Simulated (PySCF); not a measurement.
Someone meant to run DF-MP2/def2-SVP in PySCF on C2H4Cl, charge -1, singlet, at a GFN2-xTB geometry.

PySCF was given this input:
```python
from pyscf import gto, scf, mp

mol = gto.M(
    atom='''
C    -0.04236295    0.94301768    0.11643630
C     1.46068694    0.70302549   -0.00366344
Cl   -0.80766603   -0.77835367    0.01458756
H    -0.36931829    1.35703846   -0.87902207
H     1.94738318    1.68689299   -0.01568052
H     1.83394692    0.15833098    0.87083844
H     1.80836665    0.15349103   -0.90076143
''',
    basis='def2-svp',
    charge=-1,
    verbose=4,
)

mf = scf.RHF(mol)
mf = mf.density_fit(auxbasis='def2-universal-jkfit')
mf.kernel()

pt = mp.MP2(mf, frozen=7)
pt.kernel()
print('E(MP2) = %.10f' % pt.e_corr)
```

Output, abridged:

```
PySCF version 2.14.0

[INPUT] verbose = 4
[INPUT] num. atoms = 7
[INPUT] num. electrons = 34
[INPUT] charge = -1
[INPUT] spin (= nelec alpha-beta = 2S) = 0
[INPUT] symmetry False subgroup None
[INPUT] Mole.unit = angstrom
[INPUT] Symbol           X                Y                Z      unit          X                Y                Z       unit  Magmom
[INPUT]  1 C     -0.042362950000   0.943017680000   0.116436300000 AA   -0.080054373329   1.782045145823   0.220032717958 Bohr   0.0
[INPUT]  2 C      1.460686940000   0.703025490000  -0.003663440000 AA    2.760298270329   1.328525634688  -0.006922898274 Bohr   0.0
[INPUT]  3 Cl    -0.807666030000  -0.778353670000   0.014587560000 AA   -1.526267596815  -1.470875264350   0.027566493226 Bohr   0.0
[INPUT]  4 H     -0.369318290000   1.357038460000  -0.879022070000 AA   -0.697910420893   2.564431029902  -1.661110969748 Bohr   0.0
[INPUT]  5 H      1.947383180000   1.686892990000  -0.015680520000 AA    3.680020869785   3.187765752549  -0.029631888291 Bohr   0.0
[INPUT]  6 H      1.833946920000   0.158330980000   0.870838440000 AA    3.465657405790   0.299202189234   1.645646150343 Bohr   0.0
[INPUT]  7 H      1.808366650000   0.153491030000  -0.900761430000 AA    3.417317701297   0.290056009277  -1.702192406272 Bohr   0.0

nuclear repulsion = 92.228689109023
number of shells = 32
number of NR pGTOs = 112
number of NR cGTOs = 66
basis = def2-svp
ecp = {}

******** <class 'pyscf.df.df_jk.DFRHF'> ********
method = DFRHF
initial guess = minao
damping factor = 0
level_shift factor = 0
DIIS = <class 'pyscf.scf.diis.CDIIS'>
diis_start_cycle = 1
diis_space = 8
diis_damp = 0
SCF conv_tol = 1e-09
SCF conv_tol_grad = None
SCF max_cycles = 50
direct_scf = False
Set gradient conv threshold to 3.16228e-05
Initial guess from minao.
******** <class 'pyscf.df.df.DF'> ********
auxbasis = def2-universal-jkfit
init E= -537.251963369354
  HOMO = -0.152733903770031  LUMO = 0.0909233991920466  gap/eV = 6.63025
cycle= 1 E= -537.237256675204  delta_E= 0.0147  |g|= 0.307  |ddm|=  2.5
  HOMO = -0.029343963592332  LUMO = 0.353882801286714  gap/eV = 10.42813
cycle= 2 E= -537.268965181211  delta_E= -0.0317  |g|= 0.0901  |ddm|= 0.591
  HOMO = -0.0520699108994358  LUMO = 0.363025346311114  gap/eV = 11.29532
cycle= 3 E= -537.27191386262  delta_E= -0.00295  |g|= 0.0278  |ddm|= 0.179
  HOMO = -0.0538195857855954  LUMO = 0.363452978579162  gap/eV = 11.35456
cycle= 4 E= -537.272488276608  delta_E= -0.000574  |g|= 0.00903  |ddm|= 0.109
  HOMO = -0.0528712699943936  LUMO = 0.363808475879466  gap/eV = 11.33843
cycle= 5 E= -537.272582556644  delta_E= -9.43e-05  |g|= 0.00409  |ddm|= 0.0553
  HOMO = -0.053683349574321  LUMO = 0.363671621904651  gap/eV = 11.35681
cycle= 6 E= -537.272606901121  delta_E= -2.43e-05  |g|= 0.00181  |ddm|= 0.0319
  HOMO = -0.0535181674618621  LUMO = 0.363832495914931  gap/eV = 11.35669
cycle= 7 E= -537.272611472096  delta_E= -4.57e-06  |g|= 0.000557  |ddm|= 0.0136
  HOMO = -0.053611835549022  LUMO = 0.363838646758103  gap/eV = 11.35941
cycle= 8 E= -537.272611832601  delta_E= -3.61e-07  |g|= 0.000184  |ddm|= 0.0027
  HOMO = -0.0535829209047631  LUMO = 0.36383699832827  gap/eV = 11.35857
cycle= 9 E= -537.272611874628  delta_E= -4.2e-08  |g|= 6.4e-05  |ddm|= 0.00122
  HOMO = -0.0535932601004063  LUMO = 0.363840867177834  gap/eV = 11.35896
cycle= 10 E= -537.27261187845  delta_E= -3.82e-09  |g|= 1.94e-05  |ddm|= 0.000404
  HOMO = -0.0535906648674112  LUMO = 0.363840193424349  gap/eV = 11.35887
cycle= 11 E= -537.272611878805  delta_E= -3.55e-10  |g|= 4.84e-06  |ddm|= 0.000111
  HOMO = -0.0535910374966124  LUMO = 0.363840194094777  gap/eV = 11.35888
Extra cycle  E= -537.272611878828  delta_E= -2.25e-11  |g|= 2.38e-06  |ddm|= 2.12e-05
converged SCF energy = -537.272611878828

******** <class 'pyscf.mp.dfmp2.DFRMP2'> ********
nocc = 10, nmo = 59
frozen orbitals 7
E(DFRMP2) = -537.694517221472  E_corr = -0.421905342644486
E(SCS-DFRMP2) = -537.692026047546  E_corr = -0.419414168718447
E_corr(same-spin) = -0.100237202832619
E_corr(oppo-spin) = -0.321668139811867
E(MP2) = -0.4219053426
```

Why isn't this the intended calculation, and what should change?

pt.e_corr was printed as the total energy. The run ends without an error and prints the correlation energy, -0.42191 Eh, under the name of the total, which is -537.69452 Eh. Mend: pt.e_tot.
```diff
 pt.kernel()
-print('E(MP2) = %.10f' % pt.e_corr)
+print('E(MP2) = %.10f' % pt.e_tot)
```
